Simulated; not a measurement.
Isoelectronic series with 10 electrons, each ion in its NIST ground configuration. All-electron calculation, Dirac Kohn-Sham, PBE, spin-unpolarised, spherical densities, point nucleus. Program: a radial shooting solver on a logarithmic mesh with Libxc functionals. Total energies (hartree) and orbital eigenvalues (hartree) (* marks an orbital that is empty in some or all of the ions):

| ion | configuration | E (hartree) | 3p3/2* | 3p1/2* | 3s1/2* | 2p3/2 | 2p1/2 |
|---|---|---|---|---|---|---|---|
| Pd36+ | [Ne] | -3941.76504 | -79.58357 | -81.17870 | -83.91998 | -190.7125 | -196.8331 |
| Xe44+ | [Ne] | -5567.11437 | -117.3680 | -120.6908 | -124.1153 | -277.7060 | -290.1625 |
| Sm52+ | [Ne] | -7509.5803 | -162.6744 | -168.9354 | -173.1045 | -381.3110 | -404.3944 |
| Yb60+ | [Ne] | -9795.3294 | -215.6639 | -226.6464 | -231.6409 | -501.7772 | -541.7605 |
| Pt68+ | [Ne] | -12459.5275 | -276.5288 | -294.8092 | -300.7365 | -639.3997 | -705.2953 |
| Rn76+ | [Ne] | -15550.4478 | -345.4937 | -374.7686 | -381.7742 | -794.5195 | -899.2093 |
| Pu84+ | [Ne] | -19136.6294 | -422.8181 | -468.4154 | -476.7018 | -967.5223 | -1129.538 |
| No92+ | [Ne] | -23320.3872 | -508.7968 | -578.5311 | -588.3930 | -1158.833 | -1405.365 |
| Ds100+ | [Ne] | -28266.3223 | -603.7584 | -709.5005 | -721.3962 | -1368.902 | -1741.397 |

Time and hardware: 9 timed runs behind this needed 0.04 to 0.06 s of wall time each (median 0.04 s), on one thread (processor not recorded).
